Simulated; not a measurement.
CH5O2Si can be A, `C[Si](O)O`•, or B, `C[SiH]([O])O`•.

Isolated molecules relaxed with PBE0-D4/def2-TZVP; ΔE leaves out vibrations. CCSD(T)/CBS adds triple-zeta CCSD(T) − MP2 to the extrapolated MP2 energy (def2 sets, frozen cores). DFT in def2-TZVPP. Open shells (•) are unrestricted, without spin–orbit coupling. Each species was taken in one conformer, which may not be the lowest.

(1) Which isomer does CCSD(T)/CBS put lower? Give the gap. (Estimate.)

(2) Give E(B) − E(A) in kcal/mol with MP2/def2-TZVPP, LDA (SPW92), BLYP-D4, CCSD/def2-TZVPP, CCSD(T)/def2-TZVPP, CCSD(T)/def2-SVP, ωB97M-V. (Best estimate.)

(3) Does the order hold for the free energy at 298.15 K (harmonic terms from PBE0-D4)? (Estimate.)

Largest T1 diagnostic: 0.018.

Results:

(1) Computed: A, by 26.2 kcal/mol.

(2) The program gave: MP2/def2-TZVPP 32.0, LDA (SPW92) 30.4, BLYP-D4 22.0, CCSD/def2-TZVPP 22.7, CCSD(T)/def2-TZVPP 24.1, CCSD(T)/def2-SVP 21.3, ωB97M-V 22.4. None reverses the order clearly.

(3) Computed: Yes: G(B) − G(A) = +24.5 kcal/mol, for one conformer each.

From BLYP to BHLYP (50 % exact exchange), in def2-TZVPP and without D4, E(B) − E(A) moves by −2.9 kcal/mol. Leaving LDA and LC-ωPBE aside and taking each functional with its dispersion term where it has one, the values, not all of them listed here, spread over 7.0 kcal/mol, from BHLYP-D4 to PBE-QIDH. LDA lies +5.2 kcal/mol from PBE without D4.

Wall times of runs on species here (9 atoms): BLYP-D4/def2-TZVPP single point (2 runs), 1.8 to 4.1 s each; BHLYP-D4/def2-TZVPP single point (2 runs), 3 to 7.5 s each; wB97M-V/def2-TZVPP single point (2 runs), 9.5 to 25 s each; CCSD(T)/def2-TZVPP single point (2 runs), 2.7 to 3.1 min each. They ran on 4 threads of AMD EPYC 7B13 or Arm Neoverse V2. The hosts were shared with other jobs. The program was a development build.
